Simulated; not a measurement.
Input:

Input:
```yaml
crystal:
  periodic: [false, false, false]
  atoms:
    - {symbol: Al, position_ang: [-0.01661298, -0.05401207, -0.05441973]}
    - {symbol: H, position_ang: [0.61015758, 0.25512337, 1.46491578]}
    - {symbol: H, position_ang: [-0.05068770, 1.56382298, 0.36775930]}
    - {symbol: H, position_ang: [-0.34350110, -1.11678946, -1.12521856]}
basis:
  gaussian:
    orbitals: STO-3G
hamiltonian:
  xc: {name: PBE0}
total_charge: 1
magnetization: {spin_polarized: true, initial_magnetization: 1}
```

Problem. What final total energy does it print?

Solution. -240.82300 Eh (PBE0/STO-3G). The basis has 12 functions.
